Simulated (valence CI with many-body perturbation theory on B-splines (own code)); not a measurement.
**Hs XXXVIII: one-electron terms**

Computed by valence CI with perturbative core correlation (CI+MBPT): three valence electrons over a frozen Dirac-Fock core [Xe] 4f14, radial functions for each j: 7 s, 7 p, 8 d, 6 f, 4 g, 1 h, with the one-electron correlation potential Σ1 (screened to all orders), the two-electron term Σ2, the three-electron term Σ3, Breit, model QED; selected single and double excitations, second order for the rest, scaled by the run's own slope (own B-spline code, finite nucleus).

The last digits are not significant, and no measured levels were compared; by estimate large intervals hold to a few tenths of a per cent, small ones and those within an open d or f shell to about a per cent. The list stops below the first excitations out of the core.

These are the spectroscopic orbitals of the CI (the correlating ones are not listed), shaped by the core and the other valence electrons. h is the expectation value of the core's Dirac-Fock operator, without the valence repulsion; Σ1 is computed up to l = 3 at one energy for each symmetry, that of its lowest orbital but kept below the first core excitation, so for empty shells it is not the orbital's own correlation shift; Breit and QED include the response of the core.

| Orbital | h (hartree) | Σ1 (cm⁻¹) | Breit (cm⁻¹) | QED (cm⁻¹) | ⟨r⟩ (bohr) |
| --- | --- | --- | --- | --- | --- |
| 6s1/2 | -39.659 | -16590 | 7804 | 5910 | 0.7839 |
| 7s1/2 | -26.341 | -6695 | 4167 | 3180 | 1.176 |
| 8s1/2 | -18.817 | -3558 | 2454 | 1910 | 1.647 |
| 6p1/2 | -37.766 | -16546 | 11761 | 1034 | 0.8023 |
| 7p1/2 | -25.293 | -6984 | 6437 | 574 | 1.203 |
| 8p1/2 | -18.174 | -3768 | 3776 | 350 | 1.684 |
| 6p3/2 | -34.479 | -11251 | 4890 | 1144 | 0.8834 |
| 7p3/2 | -23.487 | -5235 | 2786 | 657 | 1.298 |
| 8p3/2 | -17.068 | -2955 | 2049 | 408 | 1.795 |
| 5d3/2 | -50.685 | -21685 | 9175 | -962 | 0.5461 |
| 6d3/2 | -31.548 | -10809 | 4280 | -333 | 0.9145 |
| 7d3/2 | -21.815 | -5472 | 2435 | -181 | 1.352 |
| 5d5/2 | -49.444 | -19696 | 5541 | -383 | 0.5620 |
| 6d5/2 | -30.951 | -10696 | 2714 | -85.3 | 0.9335 |
| 7d5/2 | -21.476 | -5448 | 1606 | -42.1 | 1.374 |
| 5f5/2 | -42.121 | -38494 | 2259 | -950 | 0.5827 |
| 6f5/2 | -27.456 | -11611 | 1281 | -397 | 0.9810 |
| 5f7/2 | -41.794 | -32869 | 532 | -698 | 0.5892 |
| 6f7/2 | -27.284 | -11068 | 425 | -281 | 0.9881 |
| 5g7/2 | -34.839 |  | -445 | -517 | 0.6000 |
| 5g9/2 | -34.79 |  | -1203 | -450 | 0.6022 |

Among the shells of the start configuration 5d3, Σ1 is largest in size for 5d3/2, where it is 0.19 % of h.

Lowest root of each symmetry, sizes in configuration state functions:

```csv
J,Parity,Roots,Reference,Variational,Second order,Change by selected CI (cm⁻¹),Change by second order (cm⁻¹)
1/2,even,3,57,2711,7219,-1820,-1
3/2,even,6,101,4708,11498,-2064,-1
5/2,even,6,120,5622,12957,-1363,-1
7/2,even,4,110,5347,13855,-1736,-1
9/2,even,4,91,4924,15364,-1726,-1
11/2,even,1,59,2478,9474,-1727,-2
1/2,odd,2,73,3269,2534,-1429,-1
3/2,odd,3,134,5466,6998,-2000,-2
5/2,odd,4,164,6264,11778,-2657,-1
7/2,odd,5,165,6944,11932,-1085,-1
9/2,odd,4,141,6108,11070,-1232,-1
11/2,odd,3,105,5240,10041,-1382,-1
13/2,odd,1,66,3251,5503,-1746,-2
15/2,odd,1,37,1941,3784,-1738,-1
```

The run behind this needed 62 s on one thread of Intel Xeon at 2.3 GHz. The host was shared with other jobs, which can slow a run.
